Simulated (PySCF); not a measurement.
# Spin-rotation constants: `O(CC)B(F)[AsH2]`, C2H7AsBFO

Molfile (atoms numbered from 1):
```
C2H7AsBFO
     RDKit          3D

 13 12  0  0  0  0  0  0  0  0999 V2000
   -1.9550    0.6650    0.6255 C   0  0  0  0  0  0  0  0  0  0  0  0
   -0.9372    0.3529   -0.4464 C   0  0  0  0  0  0  0  0  0  0  0  0
    0.3803    0.4499    0.0813 O   0  0  0  0  0  0  0  0  0  0  0  0
    1.1995   -0.6005    0.2212 B   0  0  0  0  0  0  0  0  0  0  0  0
    0.8007   -1.8209   -0.1479 F   0  0  0  0  0  0  0  0  0  0  0  0
    3.0089   -0.3746    1.1403 As  0  0  0  0  0  3  0  0  0  0  0  0
   -2.9697    0.6651    0.1998 H   0  0  0  0  0  0  0  0  0  0  0  0
   -1.7641    1.6540    1.0672 H   0  0  0  0  0  0  0  0  0  0  0  0
   -1.9212   -0.0841    1.4310 H   0  0  0  0  0  0  0  0  0  0  0  0
   -1.0046    1.0800   -1.2709 H   0  0  0  0  0  0  0  0  0  0  0  0
   -1.1038   -0.6511   -0.8674 H   0  0  0  0  0  0  0  0  0  0  0  0
    3.3432    0.9133    0.4056 H   0  0  0  0  0  0  0  0  0  0  0  0
    3.7434   -1.2614    0.1455 H   0  0  0  0  0  0  0  0  0  0  0  0
  1  2  1  0
  2  3  1  0
  3  4  1  0
  4  5  1  0
  4  6  1  0
  1  7  1  0
  1  8  1  0
  1  9  1  0
  2 10  1  0
  2 11  1  0
  6 12  1  0
  6 13  1  0
M  END
```

Level of theory: GIAO B3LYP/pcSseg-1 magnetisability, rotational g tensor and spin-rotation constants, non-relativistic, gas phase in PySCF 2.14.0. Geometry: PBE0-D3(BJ)/def2-SVP.

The calculation is non-relativistic, which matters for the atoms heavier than Zn.

Q: Give the nuclear spin-rotation constants along the inertial axes (H = +C I·J) beside the isotropic shieldings.

A: Rotational constants 5.1830, 0.9371, 0.8433 GHz. A star marks the isotopologue with that one atom substituted, in its own axes.
```csv
atom,isotope,Caa (kHz),Cbb (kHz),Ccc (kHz),mean (kHz),σ (ppm)
B4,11B,1.329,0.317,0.189,0.612,62.1
F5,19F,10.310,1.550,0.451,4.104,228.7
As6,75As,5.271,0.933,0.964,2.389,1871.3
H7,1H,0.100,-0.102,-0.093,-0.032,30.3
H8,1H,-0.557,0.029,-0.094,-0.207,29.8
H9,1H,-0.490,-0.101,0.006,-0.195,30.2
H10,1H,-0.464,-0.080,0.021,-0.174,27.7
H11,1H,-0.487,0.055,-0.083,-0.172,26.8
H12,1H,-0.529,-0.061,-0.017,-0.203,29.3
H13,1H,-0.388,-0.032,-0.067,-0.163,29.4
C1,13C*,0.757,0.155,0.128,0.347,159.2
C2,13C*,0.893,0.237,0.191,0.440,117.6
O3,17O*,-1.196,-0.240,-0.084,-0.507,158.5
```
For the geometry as given, no vibrational averaging.

Q: How do the rotational constants and the g tensor change when H7, H8, H9, H10, H11, H12, H13 are replaced by deuterium?

A: Constants 4.5192, 0.8272, 0.7533 GHz; g -0.0190, -0.0034, -0.0026, against -0.0218, -0.0038, -0.0027 before.

The PySCF run behind this (13 atoms in its input) took 34 s (wall time) on one thread of Arm Neoverse N1, with a peak memory of 0.84 GiB. The host was shared, so the time is rough.
